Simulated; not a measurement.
All-electron atom: Og I in [Rn] 5f14 6d10 7s2 7p6 (a chosen configuration; the ground configuration is not known).

All-electron calculation, scalar-relativistic Kohn-Sham, PW91, spin-polarised, spherical densities, point nucleus. Program: a radial shooting solver on a logarithmic mesh with Libxc functionals.

Energy parts (eV):
part                       energy
total                 -1482920.19
kinetic                2154952.88
electron-nucleus      -4130004.39
Hartree                 512941.38
exchange-correlation    -20810.06

Orbitals (lengths in bohr, moments of r in powers of bohr; r(max) is where P^2 peaks):
orbital  occ.  eigenvalue (eV)      <r^4>   <1/r>    r(max)
1s          2        -226078.5  4.149e-08   229.9  0.004349
2s          2        -47423.80  4.842e-06   53.72   0.03019
2p          6        -33522.88  7.054e-06   33.78   0.02961
3s          2        -12870.45  0.0001772   18.52   0.08896
3p          6        -9203.088  0.0003035   13.26    0.1006
3d         10        -7336.625  0.0002506   11.78   0.08395
4s          2        -3791.103   0.003300   7.968    0.1982
4p          6        -2613.130   0.006027   6.066    0.2291
4d         10        -1905.130   0.007378   5.388    0.2325
4f         14        -1278.200   0.006480   5.006    0.1949
5s          2        -1050.848    0.04580   3.772    0.3929
5p          6        -654.8002    0.09186   2.938    0.4620
5d         10        -391.2693     0.1518   2.518    0.5064
5f         14        -154.5478     0.2943   2.112    0.5456
6s          2        -226.5636     0.6822   1.769    0.7603
6p          6        -111.7893      1.758   1.331    0.9353
6d         10         -35.9943      5.619  0.9989     1.148
7s          2         -28.6880      17.85  0.7377     1.598
7p          6          -7.1424      112.5  0.4682     2.266

The highest occupied level is 7p at -7.142 eV. Summed over all electrons, <r^2> = 97.64 bohr^2, which gives a Langevin (diamagnetic) susceptibility term of -77.3 x 10^-6 cm^3/mol.

Time and hardware: the run behind this took 0.42 s on one thread (processor not recorded).
